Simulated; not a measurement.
Consider the hydrogenolysis of a Ga–B bond: `[BH2][Ga]([CH3])[BH]O` + H₂ → `[BH2][GaH][CH3]` + `BO`.

Program: an electronic-structure code. Geometries: PBE0-D4/def2-TZVP. ΔE: electronic, gas phase. CCSD(T)/CBS is the MP2 limit (def2-TZVPP, def2-QZVPP) plus CCSD(T) − MP2 in def2-TZVPP, frozen cores. This one scheme is used for every species. DFT in def2-TZVPP. B3LYP here is the variant with VWN-RPA as its local correlation; programs differ in this. HSE06 is defined as in plane-wave codes. For Ga outer-core shells are correlated without core-valence functions, which leaves a few kJ/mol of doubt a bond. Scalar relativity is left out up to krypton. Each species was taken in one conformer, which may not be the lowest.

`[BH2][Ga]([CH3])[BH]O`:

```xyz
12

B    -0.901   -0.422    2.285
Ga   -0.092   -0.119    0.411
C    -0.748    1.355   -0.768
B     1.454   -1.265   -0.542
O     1.807   -0.978   -1.817
H    -1.845   -1.140    2.473
H    -0.447    0.087    3.273
H     0.090    1.952   -1.143
H    -1.451    2.028   -0.277
H    -1.252    0.924   -1.640
H     2.074   -2.174   -0.056
H     1.311   -0.248   -2.199
```

H₂:

```xyz
2

H    -0.275    0.188    0.168
H     0.275   -0.188   -0.168
```

`[BH2][GaH][CH3]`:

Z-matrix (Å, degrees):
```
C
Ga 1 1.976
H 1 1.090 2 113.6
H 1 1.094 2 109.1 3 121.3
H 1 1.093 2 109.6 3 -122.0
B 2 2.069 1 125.0 3 -3.3
H 2 1.583 1 115.1 3 176.9
H 6 1.199 2 122.4 1 -90.0
H 6 1.199 2 122.3 1 90.4
```

`BO`:

Cartesian coordinates in Å:
```
B 0.124 0.017 -0.402
O -0.594 -0.423 0.650
H -0.101 -0.494 -1.460
H 0.946 0.882 -0.264
H -0.376 0.019 1.475
```

```csv
level,ΔE (kJ/mol),difference from CCSD(T)/CBS
PBE0-D4,-47.3,-0.7
HSE06-D4,-47.3,-0.7
B2PLYP,-56.4,-9.8
PBE0,-52.2,-5.6
B3LYP,-59.4,-12.8
r2SCANh,-50.4,-3.8
CAM-B3LYP,-62.8,-16.2
LC-ωPBE,-56.4,-9.8
CCSD(T)/def2-SVP,-61.9,-15.3
HF/CBS(def2),-86.6,-40.0
CCSD(T)/CBS,-46.6,0
```

Largest T1 diagnostic among the species: 0.014.

From PBE to PBE0 (25 % exact exchange), in def2-TZVPP and without D4, ΔE moves by −8.6 kJ/mol. At CCSD(T), def2-SVP lies −15.3 kJ/mol from the extrapolated value and def2-TZVPP −2.5 kJ/mol.

CCSD(T)/CBS has its own doubt, a few kJ/mol and more with outer-core shells, so smaller differences from it don't rank the levels.

Wall-clock times of runs on species here (2 to 12 atoms): HSE06-D4/def2-TZVPP single point, 0.86 s on 2 threads; CCSD(T)/def2-SVP single point (4 runs), 0.1 to 7.5 s each on 2 to 4 threads; LC-wPBE/def2-TZVPP single point (2 runs), 2.2 to 3.1 s each on 2 to 4 threads; PBE0-D4/def2-TZVP relaxation (4 runs), 0.15 to 41 s each on 2 to 4 threads; CCSD(T)/def2-QZVPP single point (3 runs), 0.15 to 37 s each on 2 threads, plus one NVIDIA H100 GPU for one of the runs; PBE0-D4/def2-TZVP vibrational analysis (4 runs), 0.15 s to 2.7 min each on 2 to 4 threads. They ran on AMD EPYC 7R13 or Intel Xeon Platinum 8488C (where recorded). Some hosts and some GPUs were shared, so the times are rough. The program was a development build.
